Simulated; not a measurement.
Results of a calculation; reference values are marked as such.
The oganesson ion Og0.5+, configuration [Rn] 5f14 6d(up 5, down 4.5) 7s2 7p6 (fractional occupations, a model configuration).

Level of theory: scalar-relativistic Kohn-Sham, PBE, spin-polarised, spherical densities, finite nucleus; Fermi nuclear charge, rms radius 6.14 fm (estimated from 0.836 A^(1/3) + 0.57 fm) (a radial shooting solver on a logarithmic mesh with Libxc functionals).

Energy parts (eV):
part                       energy
total                 -1473671.75
kinetic                2056472.10
electron-nucleus      -4021168.21
Hartree                 511595.39
exchange-correlation    -20571.03

Orbitals (lengths in bohr, moments of r in powers of bohr; r(90%) holds 90 % of the orbital's charge):
| orbital | occ. | eigenvalue (eV) | r(90%) | <r> |
|---|---|---|---|---|
| 1s up | 1 | -222699.5 | 0.0170 | 0.008801 |
| 1s down | 1 | -222699.5 | 0.0170 | 0.008801 |
| 2s up | 1 | -46633.81 | 0.0591 | 0.03707 |
| 2s down | 1 | -46633.77 | 0.0591 | 0.03707 |
| 2p up | 3 | -33544.88 | 0.0640 | 0.03876 |
| 2p down | 3 | -33544.85 | 0.0640 | 0.03876 |
| 3s up | 1 | -12679.92 | 0.145 | 0.09761 |
| 3s down | 1 | -12679.91 | 0.145 | 0.09761 |
| 3p up | 3 | -9215.073 | 0.164 | 0.1092 |
| 3p down | 3 | -9215.058 | 0.164 | 0.1092 |
| 3d up | 5 | -7347.630 | 0.157 | 0.1015 |
| 3d down | 5 | -7347.604 | 0.157 | 0.1015 |
| 4s up | 1 | -3739.994 | 0.298 | 0.2081 |
| 4s down | 1 | -3739.964 | 0.298 | 0.2081 |
| 4p up | 3 | -2621.927 | 0.343 | 0.2385 |
| 4p down | 3 | -2621.902 | 0.343 | 0.2385 |
| 4d up | 5 | -1913.478 | 0.363 | 0.2469 |
| 4d down | 5 | -1913.448 | 0.363 | 0.2469 |
| 4f up | 7 | -1286.264 | 0.353 | 0.2330 |
| 4f down | 7 | -1286.235 | 0.353 | 0.2330 |
| 5s up | 1 | -1039.712 | 0.571 | 0.4068 |
| 5s down | 1 | -1039.648 | 0.571 | 0.4069 |
| 5p up | 3 | -662.3150 | 0.675 | 0.4780 |
| 5p down | 3 | -662.2586 | 0.675 | 0.4780 |
| 5d up | 5 | -398.5923 | 0.767 | 0.5351 |
| 5d down | 5 | -398.5372 | 0.767 | 0.5351 |
| 6s up | 1 | -228.4425 | 1.12 | 0.8022 |
| 6s down | 1 | -228.2664 | 1.12 | 0.8019 |
| 5f up | 7 | -161.6715 | 0.908 | 0.6109 |
| 5f down | 7 | -161.5907 | 0.907 | 0.6107 |
| 6p up | 3 | -118.5306 | 1.41 | 0.9982 |
| 6p down | 3 | -118.2152 | 1.41 | 0.9979 |
| 6d up | 5 | -42.2074 | 1.87 | 1.289 |
| 6d down | 4.5 | -41.8580 | 1.87 | 1.290 |
| 7s up | 1 | -33.0627 | 2.51 | 1.768 |
| 7s down | 1 | -32.8491 | 2.52 | 1.772 |
| 7p up | 3 | -11.3520 | 3.76 | 2.572 |
| 7p down | 3 | -11.2908 | 3.77 | 2.579 |

The highest occupied level is 7p down at -11.291 eV. Spin moment in Bohr magnetons: 0.5. The spin density at the nucleus is 0.18 e/bohr^3 (1s -0.43, 2s -5.04, 3s 2.51, 4s 3.09, 5s -0.95, 6s -41.61, 7s 42.61).

Run time: the run behind this took 0.36 s on one thread (processor not recorded).
